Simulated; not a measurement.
Results of a calculation; reference values are marked as such.
Ionisation ladder of einsteinium, from Es XXIII to Es XLIV. Each ion is in the ground configuration listed by NIST, and IE = E(next ion) - E(this ion). Code: a radial shooting solver on a logarithmic mesh with Libxc functionals. Model: scalar-relativistic Kohn-Sham, exchange-only LDA, spin-polarised, spherical densities, point nucleus; open shells are filled with parallel spins first (spin-orbit coupling, left out, can overturn this in heavy ions).

species              configuration  IE, Delta-SCF (eV)  <r> HOMO (bohr)  IE, NIST (eV)    kind  error (eV)
Es XXIII             [Xe] 4f14 5d9              612.09            0.694            606  theory        +6.1
Es XXIV              [Xe] 4f14 5d8              643.82            0.688            638  theory        +5.8
Es XXV               [Xe] 4f14 5d7              675.79            0.682            672  theory        +3.8
Es XXVI              [Xe] 4f14 5d6              707.95            0.676            705  theory        +3.0
Es XXVII             [Xe] 4f14 5d5              749.37            0.670            738  theory       +11.4
Es XXVIII            [Xe] 4f14 5d4              782.94            0.665            790  theory        -7.1
Es XXIX              [Xe] 4f14 5d3              816.79            0.659            824  theory        -7.2
Es XXX               [Xe] 4f14 5d2              850.86            0.654            861  theory       -10.1
Es XXXI              [Xe] 4f14 5d1              885.10            0.649            895  theory        -9.9
Es XXXII                 [Xe] 4f14              1083.4            0.598           1060  theory       +23.4
Es XXXIII   [Kr] 4d10 4f14 5s2 5p5              1120.4            0.594           1100  theory       +20.4
Es XXXIV    [Kr] 4d10 4f14 5s2 5p4              1157.1            0.590           1140  theory       +17.1
Es XXXV     [Kr] 4d10 4f14 5s2 5p3              1203.3            0.587           1180  theory       +23.3
Es XXXVI    [Kr] 4d10 4f14 5s2 5p2              1241.4            0.584           1310  theory       -68.6
Es XXXVII   [Kr] 4d10 4f14 5s2 5p1              1279.1            0.580           1360  theory       -80.9
Es XXXVIII      [Kr] 4d10 4f14 5s2              1495.6            0.530           1480  theory       +15.6
Es XXXIX        [Kr] 4d10 4f14 5s1              1540.7            0.528           1530  theory       +10.7
Es XL               [Kr] 4d10 4f14              1830.8            0.296           1690  theory      +140.8
Es XLI              [Kr] 4d10 4f13              1903.6            0.293           1780  theory      +123.6
Es XLII             [Kr] 4d10 4f12              1977.5            0.291           1870  theory      +107.5
Es XLIII            [Kr] 4d10 4f11              2052.2            0.288           1950  theory      +102.2
Es XLIV             [Kr] 4d10 4f10              2127.9            0.286           2040  theory       +87.9

Reference values: NIST Atomic Spectra Database (exp. = measured, semi-emp. = semi-empirical, theory = theoretical value adopted there). The ionisation energy per charge of the ion left behind rises most, in proportion, at Es XXXII ([Xe] 4f14), from 28.552 to 33.856 eV. Open shells are spherical and high-spin; term and fine-structure splittings are not resolved. Spin-orbit splitting is averaged out at the scalar-relativistic level.

Run times: 23 timed runs behind this took 0.24 to 0.35 s of wall time each (median 0.3 s), on one thread (processor not recorded).
